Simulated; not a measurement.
Sb41+, 10 electrons, occupied as [He] 2s2 2p5.75 3s0.25 (fractional occupations, a model configuration).

Calculated with a radial shooting solver on a logarithmic mesh with Libxc functionals: Dirac Kohn-Sham, SOGGA, spin-unpolarised, spherical densities, finite nucleus; open shells fill j = l - 1/2 first; Fermi nuclear charge, rms radius 4.6802 fm.

Energy parts (eV):
total: -132929.010
kinetic: 141806.968
electron-nucleus: -286291.465
Hartree: 13830.380
exchange-correlation: -2274.894

Orbitals (lengths in bohr, moments of r in powers of bohr; <r^-3> diverges for s and p1/2; r(max) is where P^2 peaks; r(90%) holds 90 % of the orbital's charge):
| orbital | occ. | eigenvalue (eV) | r(max) | <r^-3> | <r^2> | r(90%) | small-component weight |
|---|---|---|---|---|---|---|---|
| 1s1/2 | 2 | -33013.59 | 0.01835 | - | 0.001092 | 0.0510 | 3.52e-02 |
| 2s1/2 | 2 | -7157.353 | 0.1027 | - | 0.01688 | 0.185 | 7.79e-03 |
| 2p1/2 | 2 | -6905.555 | 0.07879 | - | 0.01243 | 0.165 | 7.76e-03 |
| 2p3/2 | 3.75 | -6641.667 | 0.08326 | 4811 | 0.01360 | 0.171 | 7.42e-03 |
| 3s1/2 | 0.25 | -2947.589 | 0.2733 | - | 0.09334 | 0.415 | 3.07e-03 |

The highest occupied level is 3s1/2 at -2947.6 eV. Summed over all electrons, <r^2> = 0.1352 bohr^2, which gives a Langevin (diamagnetic) susceptibility term of -0.107 x 10^-6 cm^3/mol.

Time and hardware: the run behind this took 0.04 s (wall time) on one thread (processor not recorded).
